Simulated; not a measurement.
BH9SSi3 (`BS[SiH2][SiH2][SiH3]`). Charge 0, multiplicity 1.

Z-matrix (Å, degrees):
```
Si
S 1 2.164
Si 1 2.337 2 109.0
H 1 1.487 2 106.2 3 120.1
H 1 1.485 2 109.0 3 -122.5
B 2 1.773 1 100.0 3 73.4
Si 3 2.339 1 111.6 2 -54.4
H 3 1.491 1 109.6 2 -176.2
H 3 1.490 1 108.0 2 65.9
H 6 1.195 2 121.4 1 2.1
H 6 1.192 2 117.0 1 -178.8
H 7 1.487 3 110.2 1 58.6
H 7 1.488 3 109.7 1 178.1
H 7 1.486 3 110.3 1 -61.9
```

(1) What are the harmonic wavenumbers in cm⁻¹ at PBE0-D4/def2-TZVP (finite differences of forces, unscaled)? (Best estimate.)

(2) Is this a minimum?

(3) Give the ideal-gas thermochemistry at 298.15 K and 1 bar (rigid rotor, harmonic oscillator; point group C1, symmetry number 1).

Results:

(1) The calculation gave: 44, 79, 81, 123, 168, 201, 329, 372, 396, 412, 449, 497, 508, 545, 659, 681, 708, 781, 804, 839, 872, 907, 927, 935, 941, 946, 1200, 2196, 2209, 2214, 2216, 2224, 2229, 2232, 2587, 2692.

(2) Yes, all 36 modes are real.

(3) Zero-point energy 216.6 kJ/mol; H(298) − E = 245.9 kJ/mol; entropy 416.9 J/(mol·K), of which translation 170.1, rotation 122.2, vibration 124.5; G(298) − E = 121.6 kJ/mol. Modes under 100 cm⁻¹ are hindered rotations or soft bends, so the harmonic entropy is rough.

Wall-clock times of runs on this molecule (14 atoms): PBE0-D4/def2-TZVP relaxation, 58 s; PBE0-D4/def2-TZVP vibrational analysis, 5.1 min. They ran on 4 threads of virtual AMD Turin. The hosts were shared, and the program was a development build.
